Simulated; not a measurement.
A set of 12 reactions (redistribution), with CCSD(T)/CBS values in kJ/mol:

| reaction | ΔE |
| --- | --- |
| `BOC` + `[SiH3][CH2][AlH][S][SiH3]` → `COB[SiH3]` + `[CH3][AlH][S][SiH3]` | 31.4 |
| `C=C=C([SiH3])BF` + `C[Se][AlH2]` → `C[Se]BF` + `C=C=[C]([AlH2])[SiH3]` | 49.4 |
| `O[SiH2][O][GeH2][OH]` + `C[SiH3]` → `O[SiH2][SiH3]` + `C[O][GeH2][OH]` | 239.1 |
| `B[SiH](F)Cl` + `[F][Ge]([F])([F])[SeH]` → `B[SiH](F)[SeH]` + `[F][Ge]([F])([F])[Cl]` | 20.0 |
| `[NH2][GeH2][SiH2]Cl` + `[F][Y]([Cl])[Cl]` → `[F][GeH2][SiH2]Cl` + `[NH2][Y]([Cl])[Cl]` | 70.4 |
| `[OH][Zr]([OH])([F])[F]` + `N[SiH]1OCO1` → `[NH2][Zr]([OH])([F])[F]` + `O[SiH]1OCO1` | 28.8 |
| `BNCS` + `O/C=C/[SiH2][SiH3]` → `B[SiH2]/C=C/O` + `[SiH3]NCS` | 138.8 |
| `[NH2][Ti]([NH2])([NH2])[NH2]` + `F[Si]Cl` → `[NH2][Ti]([NH2])([NH2])[F]` + `N[Si]Cl` | -56.2 |
| `CO[Si](C)(O)Cl` + `OBBS` → `CO[SiH](C)Cl` + `OB(O)BS` | -24.4 |
| `BOC[SiH2]Cl` + `C[Si](C)(F)Br` → `BOC[SiH2]C` + `C[Si](F)(Cl)Br` | 6.8 |
| `[OH][Zr]([F])([F])[F]` + `[OH][Ga]([Cl])[Br]` → `[F][Zr]([F])([F])[Cl]` + `[OH][Ga]([OH])[Br]` | 31.6 |
| `[BH2][SnH2][CH3]` + `[OH][GeH2][SiH2][SiH3]` → `[BH2][SnH2][SiH3]` + `C[SiH2][GeH2][OH]` | -40.1 |

Computed with an electronic-structure code on PBE0-D4/def2-TZVP structures; ΔE is electronic, products minus reactants. CBS: MP2 limit from def2 TZ/QZ plus the TZ coupled-cluster correction, frozen cores. This one scheme is used for every species. Double bonds are as drawn, so ΔE can hold a change between cis and trans. Functionals use def2-TZVPP. Elements past krypton have def2 core potentials. For Br, Ga, Ge, Se, Sn, Ti, Y, Zr outer-core shells are correlated without core-valence functions, which leaves a few kJ/mol of doubt a bond. Scalar relativity is left out up to krypton. Each species was taken in one conformer, which may not be the lowest. Close contacts that the SMILES don't draw, and that count in the energies: Se···B 2.25 Å in `B[SiH](F)[SeH]`.

Problem. Give the mean, mean absolute and largest difference (level minus CCSD(T)/CBS, kJ/mol) for: r2SCAN-D4, PBE0-D4, ωB97M-V, B2PLYP, PBE, r2SCAN, HF/def2-TZVPP, MP2/def2-TZVPP, SCS-MP2/def2-TZVPP, CCSD/def2-TZVPP, HF/def2-QZVPP, SCS-MP2/def2-QZVPP, MP2/CBS(def2), CCSD/CBS(def2). (An estimate is asked.)

Solution. The program gave:
```tsv
level	mean	mean absolute	largest
r2SCAN-D4	-6.4	6.4	-16.6
PBE0-D4	-6.1	6.5	-19.7
ωB97M-V	-1.7	3.0	-7.4
B2PLYP	-1.3	2.9	-8.0
PBE	-10.0	10.0	-31.6
r2SCAN	-6.6	6.6	-17.4
HF/def2-TZVPP	9.9	14.3	51.2
MP2/def2-TZVPP	-2.4	5.5	-15.8
SCS-MP2/def2-TZVPP	-0.4	2.6	-8.1
CCSD/def2-TZVPP	0.1	2.7	9.5
HF/def2-QZVPP	10.3	14.0	52.0
SCS-MP2/def2-QZVPP	0.9	2.6	9.7
MP2/CBS(def2)	-0.4	4.7	-17.2
CCSD/CBS(def2)	2.1	2.6	9.5
```

The largest T1 diagnostic in the set is 0.024, for `[NH2][Ti]([NH2])([NH2])[F]` (customary mark 0.02).

CCSD(T)/CBS is a level of theory with its own doubt, and the functionals carry their triple-zeta basis error, so these figures describe this set and don't rank the functionals.

Wall-clock times of runs on species here (3 to 14 atoms): PBE0-D4/def2-TZVPP single point (48 runs), 0.7 to 11 s each on 2 to 4 threads, plus one NVIDIA H100 GPU for 2 of the runs; B97M-V/def2-TZVPP single point (35 runs), 1.9 to 18 s each on 2 to 4 threads, plus one NVIDIA H100 GPU for one of the runs; wB97M-V/def2-TZVPP single point (48 runs), 2.7 to 29 s each on 2 to 4 threads, plus one NVIDIA H100 GPU for 2 of the runs; MP2/def2-QZVPP single point (44 runs), 3.9 to 60 s each on 2 to 4 threads, plus one NVIDIA H100 GPU for 4 of the runs; PBE0-D4/def2-TZVP relaxation (48 runs), 2.9 s to 4 min each on 2 to 4 threads, plus one NVIDIA H100 GPU for 4 of the runs; CCSD(T)/def2-TZVPP single point (48 runs), 2.4 s to 20 min each on 2 to 4 threads, plus one NVIDIA H100 GPU for 6 of the runs. They ran on various AMD EPYC, Arm Neoverse and Intel Xeon processors (where recorded). Some hosts and some GPUs were shared, and the program was a development build.
